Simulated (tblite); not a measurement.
Species: C6H9O2 (doublet state).
Geometry (GFN2-xTB, Å), atoms numbered from 1 in this order:
```
atom  x, y, z in Å
C1    -0.6877   -1.2133   -1.0777
C2    -0.3512   -0.0552   -0.1403
C3    -1.6129    0.4960    0.5213
C4     0.7408   -0.4121    0.8750
C5     1.9008    0.5271    0.5295
O6     2.9839    0.5813    1.0979
C7     1.4372    1.2944   -0.5651
O8     0.2038    1.0076   -0.9603
H9    -1.3778   -0.8769   -1.8472
H10   -1.1475   -2.0216   -0.5165
H11    0.2160   -1.5814   -1.5579
H12   -1.3653    1.3493    1.1487
H13   -2.3206    0.8172   -0.2384
H14   -2.0742   -0.2742    1.1332
H15    0.4238   -0.2437    1.9042
H16    1.0675   -1.4482    0.7879
H17    1.9565    2.0659   -1.1041
```

Calculated harmonic vibrations of the isolated species, GFN2-xTB (tblite), most abundant isotopes, no scaling. The method is semi-empirical: single wavenumbers can be off by several per cent or more. Open shells enter through the occupations alone, without spin polarisation, and single modes of such species can be off by tens of per cent.

**Question.** How many normal modes are there?

**Answer.** 17 atoms, non-linear: 3N − 6 = 45.

**Question.** What is the point group of the computed structure, and how do the modes divide by symmetry?

**Answer.** Cs. The vibrations span 26 a′ + 19 a″.

**Question.** How many distinct wavenumbers does the calculation give?

**Answer.** 45: Cs has no degenerate species.

**Question.** How many fundamentals are allowed in the infrared by symmetry?

**Answer.** 45 of 45: in Cs every mode is allowed. All fundamentals are allowed in the Raman spectrum.

**Question.** Zero-point energy?

**Answer.** ½Σν̃ = 30189 cm⁻¹ = 86.3 kcal/mol (45 modes), 41.6 kcal/mol of it from above 1550 cm⁻¹.

**Question.** What thermal excitation has the softest real mode at 77 K?

**Answer.** θ = hcν̃/k = 62 K for 43.3 cm⁻¹, so N1/N0 = 0.45 and ⟨v⟩ = 1/(exp(θ/T) − 1) = 0.8.

Run time: the GFN2-xTB harmonic vibrations run behind this (17 atoms in its input) took 0.39 s (wall time) on one thread of Arm Neoverse V2, with a peak memory of 0.17 GiB. The host was shared with other jobs, which can slow a run.
